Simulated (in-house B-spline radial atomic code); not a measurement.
Settings and results of a run for Sg⁷⁺ (with a hole in an inner shell). Method: Dirac-Hartree-Fock, average of configuration, Fermi nucleus of rms radius 5.96664 fm. Calculated with an all-electron radial atomic-structure program (B-spline basis).

Command:
```bash
python run_scf.py task.json out
```
Settings (nuclear radius in fm, mass in u):
```
Z                106
configuration    2s2 2p6 3s2 3p6 3d10 4s2 4p6 4d10 4f14 5s2 5p6 5d10 5f14 6s2 6p6 6d1
hamiltonian      dirac
method           hf
spin_polarised   False
nucleus          fermi
rms_radius       5.96664
atomic_mass      269.12849
speed_of_light   137.035999084
```

Output (hartree, bohr):
```
 radial grid: 67 intervals, B-splines of order 8, outer radius 24.9351 bohr

 iter        energy (Eh)    residual
    1      -28379.601567    2.48e+00
    2      -28408.346357    1.16e+00
    3      -28434.055781    2.74e-01
    4      -28435.127126    8.57e-02
    5      -28435.189732    2.30e-02
    6      -28435.197981    9.80e-03
    7      -28435.199758    5.50e-04
    8      -28435.199765    2.16e-04
    9      -28435.199766    1.12e-05
   10      -28435.199766    3.63e-07

 total energy                    -28435.19977
 kinetic                           35849.7767
 electron-nucleus                 -77347.2029
 electron-electron                 13062.2264

 first-order corrections (not in the total)
   Gaunt                            25.4131
   retardation                      -2.6794
   frequency dependence             -0.1501
   self-energy                      18.6278
   Uehling                          -5.1709
   Wichmann-Kroll                    0.3143
   recoil                            0.0374

 orbital      occ     eigenvalue          <r>       <r^2>       <1/r>       r_max    small
 2s1/2      2.000     -1262.9462    0.0439673   0.0023691     43.6668      0.0379  4.49e-02
 2p1/2      2.000     -1241.6688    0.0343143  0.00153264     44.2525     0.02524  4.56e-02
 2p3/2      4.000      -926.9459    0.0466666  0.00265993     27.4286     0.03622  3.58e-02
 3s1/2      2.000      -341.8623     0.115295   0.0153998     15.5638      0.1078  1.58e-02
 3p1/2      2.000      -327.7107      0.10643   0.0133865     15.6144     0.09788  1.59e-02
 3p3/2      4.000      -251.7516     0.128334   0.0192101     11.1445      0.1192  1.30e-02
 3d3/2      4.000      -224.9310     0.109564   0.0141081     11.0524     0.09033  1.29e-02
 3d5/2      6.000      -210.9713     0.115802   0.0156332     10.2987      0.0958  1.22e-02
 4s1/2      2.000       -99.7296     0.247244   0.0692078     6.65555      0.2382  6.06e-03
 4p1/2      2.000       -92.2071     0.241938   0.0668436     6.59388      0.2315  6.01e-03
 4p3/2      4.000       -70.6806     0.281527   0.0901412     5.10159      0.2702  4.95e-03
 4d3/2      4.000       -57.5041     0.273293   0.0860681      4.9346      0.2562  4.72e-03
 4d5/2      6.000       -53.7504      0.28452   0.0930542     4.66658      0.2668  4.47e-03
 4f5/2      6.000       -36.2067      0.26458   0.0808653     4.43737      0.2197  4.10e-03
 4f7/2      8.000       -35.1318     0.269836   0.0839548     4.33744      0.2242  3.99e-03
 5s1/2      2.000       -27.8693     0.496433    0.275654     3.02955      0.4783  2.17e-03
 5p1/2      2.000       -24.3843     0.504667    0.286195     2.93697      0.4822  2.08e-03
 5p3/2      4.000       -18.4841     0.583511     0.38213     2.37249      0.5556  1.67e-03
 5d3/2      4.000       -12.9191     0.624155    0.441692     2.16302      0.5783  1.43e-03
 5d5/2      6.000       -12.0133     0.649966    0.478638     2.05451       0.601  1.34e-03
 5f5/2      6.000        -5.4030     0.777587    0.703519     1.66558      0.6617  9.23e-04
 5f7/2      8.000        -5.2288     0.796024     0.73742     1.62261      0.6753  8.85e-04
 6s1/2      2.000        -7.5178      1.03697      1.1973     1.33049      0.9708  6.12e-04
 6p1/2      2.000        -6.1850      1.09804     1.34643     1.24551       1.018  5.50e-04
 6p3/2      4.000        -4.9249      1.29224     1.85867     1.00961       1.194  3.99e-04
 6d3/2      0.400        -3.3575      1.56557     2.74181    0.818399       1.412  2.71e-04
 6d5/2      0.600        -3.2508      1.62895     2.96224    0.780308       1.474  2.49e-04
```

Cost of the run: 1.6 s on 1 thread of Arm Neoverse V1, with other jobs on the host.

For the Dirac Hamiltonian the kinetic term is c α·p + (β - 1)c².
